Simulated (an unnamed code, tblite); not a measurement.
Forces on trans-FeMe2(PF3)4 (C2H6F12FeP4) at its PBE-D4/def2-SVP geometry. The state is a singlet with charge 0.

The xTB rows come from tblite. Single mean-field runs in def2-TZVP are fitted with def2-universal-jkfit. Another isomer (singlet) lies 0.24 eV lower at PBE0-D4/def2-TZVP; other spin states weren't run for this one.

GFN1-xTB (tblite), largest force 1.95 eV/Å:

```xyz
25
positions Å, forces eV/Å
C     0.813   -0.433   -1.919    0.352   -0.107   -0.648
C    -0.794    0.421    1.930   -0.271    0.067    0.702
F     3.065    0.953    0.070   -0.249    0.011    0.270
F     2.333    0.014    2.172   -0.152    0.317   -0.501
F     1.641    2.244    1.536    0.102   -0.516   -0.229
F    -2.539   -1.843    0.567    0.161    0.445   -0.390
F    -2.456   -1.134   -1.739    0.014    0.113    0.375
F    -3.149    0.424   -0.028    0.371   -0.410   -0.133
F     2.187   -2.310    0.219   -0.596    0.065    0.105
F     0.066   -3.113   -0.627    0.212    0.355    0.395
F     0.342   -2.677    1.735    0.103    0.059   -0.346
F    -1.183    2.985   -0.189    0.188   -0.218   -0.271
F    -1.244    1.808   -2.298    0.291    0.074    0.483
F     0.846    2.702   -1.467   -0.513   -0.265    0.202
Fe   -0.001    0.001   -0.001    0.037   -0.018    0.020
P     1.703    0.771    0.901    1.494    0.701    0.997
P    -1.960   -0.619   -0.301   -1.860   -0.580   -0.119
P     0.623   -1.951    0.331    0.671   -1.799    0.150
P    -0.386    1.811   -0.942   -0.257    1.651   -0.996
H     1.604   -1.209   -1.896   -0.429    0.309    0.009
H     1.311    0.447   -2.371   -0.307   -0.388    0.197
H     0.018   -0.777   -2.604    0.413    0.177    0.341
H    -1.252    1.426    1.947    0.237   -0.527    0.001
H    -0.031    0.377    2.732   -0.334    0.091   -0.416
H    -1.558   -0.318    2.242    0.319    0.393   -0.201
```

GFN2-xTB (tblite), largest force 0.86 eV/Å:

```
C 0.085 0.053 0.062
C 0.030 -0.113 0.010
F -0.242 0.134 0.685
F 0.065 0.615 -0.593
F 0.454 -0.673 -0.200
F -0.103 0.559 -0.642
F -0.294 0.113 0.683
F 0.240 -0.753 -0.267
F -0.792 -0.244 0.210
F 0.443 0.218 0.674
F 0.309 -0.171 -0.648
F 0.307 -0.121 -0.678
F 0.386 0.436 0.598
F -0.840 -0.078 0.140
Fe 0.048 -0.029 0.028
P -0.136 -0.041 0.096
P 0.046 0.027 0.149
P 0.050 0.086 -0.141
P 0.097 -0.104 -0.068
H -0.470 0.328 -0.037
H -0.335 -0.436 0.165
H 0.477 0.192 0.335
H 0.241 -0.578 0.044
H -0.389 0.125 -0.421
H 0.323 0.455 -0.183
```

PBE-D4/def2-TZVP (unnamed code), largest force 1.35 eV/Å:

```
C 0.209 -0.094 -0.493
C -0.214 0.099 0.502
F -0.674 -0.089 0.414
F -0.287 0.412 -0.651
F 0.069 -0.728 -0.303
F 0.264 0.629 -0.469
F 0.253 0.258 0.717
F 0.563 -0.543 -0.143
F -0.803 0.144 0.075
F 0.291 0.543 0.492
F 0.140 0.356 -0.698
F 0.398 -0.590 -0.374
F 0.430 0.039 0.669
F -0.657 -0.426 0.259
Fe 0.000 -0.001 0.000
P 1.024 0.507 0.692
P -1.302 -0.372 -0.053
P 0.448 -1.252 0.090
P -0.180 1.123 -0.727
H -0.208 0.198 -0.007
H -0.128 -0.228 0.118
H 0.215 0.099 0.220
H 0.149 -0.301 -0.031
H -0.207 0.017 -0.216
H 0.207 0.201 -0.084
```

Wall times with 25 atoms in the input: PBE-D4/def2-TZVP single point in the unnamed code, 8.5 s on one NVIDIA H100 GPU, with 2 threads of AMD EPYC 7R13. Each time covers all that its run computed. The hosts and some GPUs were shared, so the times are rough. The unnamed code was a development build.
